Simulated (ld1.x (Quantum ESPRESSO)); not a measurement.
## Pseudopotential generation for lanthanum (La): ultrasoft, PBE, fully relativistic.

```
Element                 : La
Generator               : ld1.x (Quantum ESPRESSO) 7.5
Type                    : ultrasoft
Functional              : PBE
Relativity              : fully relativistic
Frozen core             : [Kr] 4d10
Valence charge          : 11
Reference configuration : 4f0 5s2 5p6 5d1 6s2 6p0
Partial waves           : 5s (bound): rcut 2.00, rcutus 2.20 bohr; 6s (bound): rcut 2.00, rcutus 2.20 bohr; 5p (bound): rcut 2.90, rcutus 3.20 bohr; 6p (bound, empty): rcut 2.90, rcutus 3.20 bohr; 5d (bound): rcut 1.75, rcutus 2.40 bohr; 5d channel at 0.5 Ry: rcut 1.75, rcutus 2.40 bohr; 4f (bound, empty): rcut 1.15, rcutus 1.60 bohr; 4f channel at 0.05 Ry: rcut 1.15, rcutus 1.60 bohr
Local potential         : all-electron potential smoothed inside 1.55 bohr (lloc = -1)
Core correction         : a·sin(br)/r model core, default radius (core density twice the valence density)
Augmentation charge     : PSQ, inside the norm-conserving radii
```

Open shells are filled in proportion to 2j + 1 (rel_dist='average').

All-electron outer shells of the reference configuration (PBE, scalar-relativistic, ld1.x):

```csv
shell,level (eV),outermost node (bohr),outermost maximum (bohr)
4p,-200.00,0.34,0.63
4d,-103.85,0.32,0.68
5s,-38.92,0.77,1.41
5p,-22.40,0.83,1.58
4f,-4.35,–,0.75
6s,-3.68,1.86,3.84
5d,-3.09,0.95,2.21
6p,-1.35,2.21,4.93
```

Does the generator finish with these settings?

No. ld1.x (Quantum ESPRESSO) 7.5 stopped with "compute_chi: n is too large": near the origin the numerical χ = (ε − T − V_loc)φ did not join its small-r series within 0.05 bohr.

The run behind this lasted 0.15 s of wall time on one thread (processor not recorded).
